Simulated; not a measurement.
Isolated molecules relaxed with PBE0-D4/def2-TZVP; ΔE leaves out vibrations. CCSD(T)/CBS is the MP2 limit (def2-TZVPP, def2-QZVPP) plus CCSD(T) − MP2 in def2-TZVPP, frozen cores. One conformer a species, not always the lowest.

Consider the formal exchange of groups at the Si–C bond: `C=C(O)[SiH3]` + `C=C(C)[SiH2]F` → `C=C(C)[SiH2][SiH3]` + `C=C(O)F`.

`C=C(O)[SiH3]`:

Cartesian coordinates in Å:
```
C 0.562 -1.506 -0.135
C -0.143 -0.404 -0.382
O -1.029 -0.401 -1.424
Si 0.060 1.134 0.671
H 0.447 -2.398 -0.742
H 1.268 -1.531 0.684
H -1.469 0.449 -1.492
H 0.480 2.278 -0.186
H 1.071 0.880 1.724
H -1.247 1.501 1.282
```

`C=C(C)[SiH2]F`:

Z-matrix (Å, degrees):
```
C
C 1 1.500
H 1 1.093 2 111.3
H 1 1.095 2 111.3 3 120.6
H 1 1.095 2 111.3 3 -120.6
Si 2 1.857 1 118.2 3 179.9
C 2 1.332 1 122.6 3 -0.1
F 6 1.602 2 109.3 1 -179.9
H 6 1.486 2 111.3 1 61.0
H 6 1.486 2 111.3 1 -60.9
H 7 1.085 2 121.9 1 -180.0
H 7 1.088 2 121.5 1 0.0
```

`C=C(C)[SiH2][SiH3]`:

Z-matrix (Å, degrees):
```
C
C 1 1.499
H 1 1.095 2 111.3
H 1 1.093 2 111.5 3 -120.8
H 1 1.095 2 111.0 3 118.4
Si 2 1.872 1 118.4 3 -58.7
C 2 1.332 1 122.0 3 120.3
Si 6 2.344 2 110.7 1 65.0
H 6 1.489 2 109.5 1 -173.8
H 6 1.492 2 110.1 1 -54.3
H 7 1.088 2 121.4 1 -0.1
H 7 1.085 2 122.1 1 179.8
H 8 1.488 6 110.4 2 62.6
H 8 1.490 6 110.4 2 -57.0
H 8 1.489 6 111.0 2 -176.9
```

`C=C(O)F`:

Z-matrix (Å, degrees):
```
C
C 1 1.320
H 1 1.078 2 119.7
H 1 1.079 2 119.7 3 180.0
O 2 1.334 1 126.3 3 -179.9
F 2 1.338 1 122.1 3 0.0
H 5 0.963 2 108.9 1 -179.7
```

```tsv
species	MP2/def2-TZVPP energy (Eh)
`C=C(O)[SiH3]`	-443.75505
`C=C(C)[SiH2]F`	-507.07339
`C=C(C)[SiH2][SiH3]`	-698.08766
`C=C(O)F`	-252.67032
```

Q: Work out ΔE.

A: ΔE = (-698.08766) + (-252.67032) − (-443.75505) − (-507.07339) = 0.07046 Eh = +44.2 kcal/mol. CCSD(T)/CBS gives +42.9 kcal/mol.

Largest T1 diagnostic among the species: 0.013.

From PBE to PBE0 (25 % exact exchange), in def2-TZVPP and without D4, ΔE moves by +1.4 kcal/mol.

Wall-clock times of runs on species here (7 to 15 atoms): PBE0-D4/def2-TZVPP single point (4 runs), 1.8 to 4.8 s each; MP2/def2-QZVPP single point (4 runs), 11 to 43 s each; PBE0-D4/def2-TZVP relaxation (4 runs), 14 to 82 s each; CCSD(T)/def2-TZVPP single point (4 runs), 36 s to 18 min each; PBE0-D4/def2-TZVP vibrational analysis (3 runs), 56 s to 4.9 min each. They ran on 2 to 4 threads of Arm Neoverse V2. The hosts were shared, and the program was a development build.
